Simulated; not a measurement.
Input (PBE/def2-TZVP):

Input:
```yaml
crystal:
  periodic: [false, false, false]
  atoms:
    - {symbol: In, position_ang: [0.03171659, 0.00673677, 0.01266736]}
    - {symbol: H, position_ang: [-0.49704265, -1.67086301, -0.21062757]}
    - {symbol: H, position_ang: [-1.05707047, 1.34076124, -0.41007300]}
basis:
  gaussian:
    orbitals: def2-TZVP
hamiltonian:
  xc: {name: PBE}
magnetization: {spin_polarized: true, initial_magnetization: 1}
relax: {f_tol: 0.003, max_steps: 100}
```

Output:

```
Functional definition: PBE
integrals: 0.01 GiB planned
476 factors; their error is unknown
mean field: 0.14 GiB planned
mean field evaluation 1: about -5203.4407 eV, gradient 1.3e1 eV
mean field evaluation 2: about -5203.2440 eV, gradient 1.5e1 eV
mean field evaluation 4: about -5204.6886 eV, gradient 3.1e-1 eV
mean field evaluation 8: about -5204.6860 eV, gradient 1.0e-2 eV
mean field evaluation 16: about -5204.6860 eV, gradient 2.5e-5 eV
mean field -5204.68603321 eV, -191.2686838576 hartree, gradient 2.5e-5 eV, S^2 0.751821; 0 other end points of the search recorded, 0 dependent functions left out
the calculation of the forces begins
reference -5204.68608524 eV, -191.2686857697 hartree; 12, 11 occupied and 50, 51 virtual orbitals, 476 factors
relax step   1: F+E_penalty+E_count = -5204.68603321 eV  Δ(F+E_penalty+E_count) = +0.000e0 eV  max|allowed force component| = 6.109e-2 eV/Å  Δτ_max = 0.0000 Å  (28 SCF iters, accepted)
these checks for a lower state are left out or cut short: starts, cluster_reference, orbital_swaps, neighbouring_geometries, increment
integrals: 0.01 GiB planned
476 factors; their error is unknown
mean field: 0.14 GiB planned
mean field -5204.68627696 eV, -191.2686928153 hartree, gradient 1.7e-5 eV, S^2 0.751869; 0 other end points of the search recorded, 0 dependent functions left out
the calculation of the forces begins
reference -5204.68632903 eV, -191.2686947286 hartree; 12, 11 occupied and 50, 51 virtual orbitals, 476 factors
relax step   2: F+E_penalty+E_count = -5204.68627696 eV  Δ(F+E_penalty+E_count) = -2.438e-4 eV  max|allowed force component| = 3.106e-2 eV/Å  Δτ_max = 0.0188 Å  (31 SCF iters, accepted)
these checks for a lower state are left out or cut short: starts, cluster_reference, orbital_swaps, neighbouring_geometries, increment
integrals: 0.01 GiB planned
476 factors; their error is unknown
mean field: 0.14 GiB planned
mean field evaluation 32: about -5204.6865 eV, gradient 1.7e-5 eV
mean field -5204.68654136 eV, -191.2687025316 hartree, gradient 1.7e-5 eV, S^2 0.751856; 0 other end points of the search recorded, 0 dependent functions left out
the calculation of the forces begins
reference -5204.68659340 eV, -191.2687044443 hartree; 12, 11 occupied and 50, 51 virtual orbitals, 476 factors
relax step   3: F+E_penalty+E_count = -5204.68654136 eV  Δ(F+E_penalty+E_count) = -2.644e-4 eV  max|allowed force component| = 2.229e-3 eV/Å  Δτ_max = 0.0086 Å  (32 SCF iters, accepted)
integrals: 0.01 GiB planned
476 factors; their error is unknown
mean field: 0.14 GiB planned
mean field -5204.68654136 eV, -191.2687025316 hartree, gradient 1.8e-5 eV, S^2 0.751856; 1 other end points of the search recorded, 0 dependent functions left out
the calculation of the forces begins
reference -5204.68659340 eV, -191.2687044443 hartree; 12, 11 occupied and 50, 51 virtual orbitals, 476 factors
Total energy: -5204.68659340 eV, -191.2687044443 hartree
Atom 0 at     0.028705     0.006097     0.011465 Å, force     0.002229     0.000473     0.000890 eV/Å
Atom 1 at    -0.493697    -1.680438    -0.209371 Å, force    -0.000912    -0.001324    -0.000373 eV/Å
Atom 2 at    -1.057405     1.350976    -0.410127 Å, force    -0.001317     0.000851    -0.000517 eV/Å
Dipole moment:     0.082902     0.017609     0.033110 e Å
```
